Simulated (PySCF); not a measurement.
# What settings do to a single point of [Dy(NH3)]3+

The sound run of [Dy(NH3)]3+ (singlet in the valence; each metal's 4f electrons, 9 of them, lie in its core potential, out of spins and levels) uses PySCF 2.14.0, RKS B3LYP, Dy lcecp-1-SVP with ECP55, N def2-SVP, H def2-SVP; non-relativistic Hamiltonian with scalar-relativistic core potentials where named; density fitting; no spin-orbit coupling, grid (50, 194), threshold 1e-8 Eh and 55 cycles, at the relaxed geometry:

```xyz
5

Dy    0.0000    0.0000   -0.1356
N     0.0000    0.0000    2.1925
H     0.9448    0.0000    2.6514
H    -0.4724    0.8182    2.6514
H    -0.4724   -0.8183    2.6514
```

There Dy1 has a Mulliken charge of 2.45 e and the dipole about the centre of mass is 3.99 D. Each run below changes one thing and starts from free metal ions and neutral atoms unless it says otherwise; with 55 cycles, smearing, a level shift and second-order steps follow where DIIS fails, and their cycles count. Energy shifts count from the sound run. On f atoms grids over 110 angular points are at least (60, 302).

```tsv
change	outcome	cycles	energy shift (eV)	largest force component (eV/Å)	charge on Dy1 (e)	dipole about the centre of mass (D)
grid (30, 86)	converged	10	0.0052	0.03	2.45	3.98
start from a density of up to 30 smeared cycles (not counted)	converged	6	0.0000	0.00	2.45	3.99
all coordinates × 0.94	converged	10	0.39	2.68	2.42	3.89
cycle limit 3	not converged	3	–	–	–	–
```

(1) How does the run with this change end: spin (2S) set to 8, limit 60 cycles?

Unsound on purpose, so not properties of the compound: spin (2S) set to 8, limit 60 cycles.

Forces carry noise of the integration grid, about 0.01 to 0.03 eV/Å.

An lcecp potential fixes the number of 4f electrons, so in runs with it no electron can move into or out of that shell.

## Answers

(1) outcome converged, cycles 23, energy shift (eV) 60.56, largest force component (eV/Å) 19.40, charge on Dy1 (e) 1.35, dipole about the centre of mass (D) 13.36.

Run times: 8 timed runs behind this (inputs of 5 atoms; 1 unconverged or failed) lasted 0.3 to 11 s of wall time each (median 2.2 s), on 2 threads of Arm Neoverse V2. The hosts were shared, so the times are rough.
